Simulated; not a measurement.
Spin polarisation of the 5f12 shell in the fermium ion Fm+. Start: [Rn] 5f(up 6, down 6) 7s(up 0.5, down 0.5); electrons of 5f are moved from spin down to spin up, other shells keep equal spins. Method: scalar-relativistic Kohn-Sham, BLYP, spin-polarised, spherical densities, finite nucleus; Fermi nuclear charge, rms radius of each element as measured or else 0.836 A^(1/3) + 0.57 fm; computed with a radial shooting solver on a logarithmic mesh with Libxc functionals.

[
 {"moment (Bohr magnetons)": "0", "E - E(0) (eV)": "0.000", "e(5f up) (eV)": "-11.622", "e(5f down) (eV)": "-11.622", "7s down minus up (eV)": "0.000", "6p down minus up (eV)": "0.000", "6s down minus up (eV)": "0.000"},
 {"moment (Bohr magnetons)": "0.5", "E - E(0) (eV)": "-0.035", "e(5f up) (eV)": "-11.760", "e(5f down) (eV)": "-11.480", "7s down minus up (eV)": "0.024", "6p down minus up (eV)": "0.171", "6s down minus up (eV)": "0.253"},
 {"moment (Bohr magnetons)": "1", "E - E(0) (eV)": "-0.140", "e(5f up) (eV)": "-11.895", "e(5f down) (eV)": "-11.333", "7s down minus up (eV)": "0.048", "6p down minus up (eV)": "0.342", "6s down minus up (eV)": "0.506"},
 {"moment (Bohr magnetons)": "1.5", "E - E(0) (eV)": "-0.316", "e(5f up) (eV)": "-12.024", "e(5f down) (eV)": "-11.182", "7s down minus up (eV)": "0.072", "6p down minus up (eV)": "0.513", "6s down minus up (eV)": "0.758"},
 {"moment (Bohr magnetons)": "2", "E - E(0) (eV)": "-0.561", "e(5f up) (eV)": "-12.150", "e(5f down) (eV)": "-11.028", "7s down minus up (eV)": "0.096", "6p down minus up (eV)": "0.683", "6s down minus up (eV)": "1.011"}
]

At moment 2 the spin-polarisation energy is -0.561 eV and the 5f exchange splitting 1.122 eV, that is 0.561 eV per Bohr magneton; E = -I m^2/4 would give I = 0.561 eV.

Run times: 5 timed runs behind this took 0.34 s of wall time each, on one thread (processor not recorded).
